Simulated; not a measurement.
cis-TiCl2(guanMe)2 (C10H24Cl2N6Ti), 43 atoms. Hardware: 2 threads of AMD EPYC 7R13 on a shared host and a share (18 GiB) of an NVIDIA H100 80GB HBM3.

Correlated methods freeze 31 core orbitals; core or outer-core shells of Ti are correlated, in sets that lack core-valence functions. Single mean-field runs in def2-SVP, def2-TZVP are fitted with def2-universal-jkfit.

(1) How many basis functions does each of these runs have, and roughly what does it cost? HSE06-D4/def2-TZVP, charge 1 doublet at the geometry of the charge 0 singlet, energy, from earlier orbitals; PBE-D4/def2-TZVP, charge 1 doublet at the geometry of the charge 0 singlet, energy, from earlier orbitals; r2SCAN-D4/def2-SVP, charge 0 singlet, relaxation, 27 steps; PBE0-D4/def2-TZVP, charge 0 triplet at the geometry of the charge 0 singlet, energy; r2SCAN-D4/def2-TZVP, charge 0 singlet, energy, from earlier orbitals; MP2/def2-SVP, charge 0 singlet, energy, from earlier orbitals; CAM-B3LYP-D4/def2-TZVP, charge 0 singlet, energy, from earlier orbitals; r2SCANh-D4/def2-TZVP, charge 0 singlet, energy, from earlier orbitals; HF/STO-3G, charge 0 singlet, energy; PBE-D4/def2-TZVP, charge 0 triplet at the geometry of the charge 0 singlet, energy, from earlier orbitals; PBE-D4/def2-TZVP, charge 0 singlet, energy and forces, from earlier orbitals; RPA@PBE/def2-SVP, charge 0 singlet, energy, from earlier orbitals.

Answers

(1) Other jobs shared the machine, so times can vary by a factor of up to 3.

| run | functions | fitting or Cholesky vectors | wall time | peak host memory (GiB) |
| --- | --- | --- | --- | --- |
| HF/STO-3G, charge 0 singlet, energy | 140 | 1961 | 3.6 s | 0.81 |
| r2SCAN-D4/def2-TZVP, charge 0 singlet, energy, from earlier orbitals | 759 | 2164 | 7 s | 1.1 |
| r2SCANh-D4/def2-TZVP, charge 0 singlet, energy, from earlier orbitals | 759 | 2164 | 8 s | 1.1 |
| CAM-B3LYP-D4/def2-TZVP, charge 0 singlet, energy, from earlier orbitals | 759 | 2164 | 8 s | 1.1 |
| PBE-D4/def2-TZVP, charge 0 singlet, energy and forces, from earlier orbitals | 759 | 2164 | 8.5 s | 1.1 |
| MP2/def2-SVP, charge 0 singlet, energy, from earlier orbitals | 411 | 4237 | 11 s | 1 |
| PBE-D4/def2-TZVP, charge 1 doublet at the geometry of the charge 0 singlet, energy, from earlier orbitals | 759 | 2164 | 12 s | 1.2 |
| PBE-D4/def2-TZVP, charge 0 triplet at the geometry of the charge 0 singlet, energy, from earlier orbitals | 759 | 2164 | 12 s | 1.4 |
| RPA@PBE/def2-SVP, charge 0 singlet, energy, from earlier orbitals | 411 | 4237 | 12 s | 2.3 |
| HSE06-D4/def2-TZVP, charge 1 doublet at the geometry of the charge 0 singlet, energy, from earlier orbitals | 759 | 2164 | 14 s | 1.2 |
| PBE0-D4/def2-TZVP, charge 0 triplet at the geometry of the charge 0 singlet, energy | 759 | 2164 | 23 s | 1.4 |
| r2SCAN-D4/def2-SVP, charge 0 singlet, relaxation, 27 steps | 411 | 2164 | 2.5 min | 0.92 |
